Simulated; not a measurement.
Dispersion coefficients C6 (hartree bohr^6) between ground-configuration atoms and ions, from the Casimir-Polder integral (3/pi) of alpha_A(iw) alpha_B(iw). Method: scalar-relativistic Kohn-Sham, PBE, spin-polarised, spherical densities, finite nucleus; open shells are filled with parallel spins first (spin-orbit coupling, left out, can overturn this in heavy ions); Fermi nuclear charge, rms radius of each element as measured or else 0.836 A^(1/3) + 0.57 fm; computed with a radial shooting solver on a logarithmic mesh with Libxc functionals. Response by self-consistent Sternheimer equations with the Hartree and adiabatic LDA kernel, the relativistic mass of each level held fixed and spin-orbit coupling left out. For heavy and open-shell atoms this level of theory can miss by tens of per cent.

C6,Cr2+,Tb,O3+,Ne3+,Tb+,Fm
Cr2+,14.06,,,,,
Tb,132.9,2453,,,,
O3+,4.138,38.40,1.220,,,
Ne3+,2.786,21.64,0.8165,0.5942,,
Tb+,73.49,1187,21.34,12.55,587.5,
Fm,119.9,1997,34.79,20.15,983.7,1650

Static polarisabilities (bohr^3): Cr2+ ([Ar] 3d4) 4.709, Tb ([Xe] 4f9 6s2) 161.0, O3+ ([He] 2s2 2p1) 1.313, Ne3+ ([He] 2s2 2p3) 0.6675, Tb+ ([Xe] 4f9 6s1) 69.98, Fm ([Rn] 5f12 7s2) 117.6. The combination rule 2 Ca Cb / ((alpha_b/alpha_a) Ca + (alpha_a/alpha_b) Cb) gives 35.31 for Tb-O3+, against 38.40 from the integral.

Cost: 6 timed runs behind this took 0.26 to 4 s of wall time each (median 2 s), on one thread (processor not recorded).
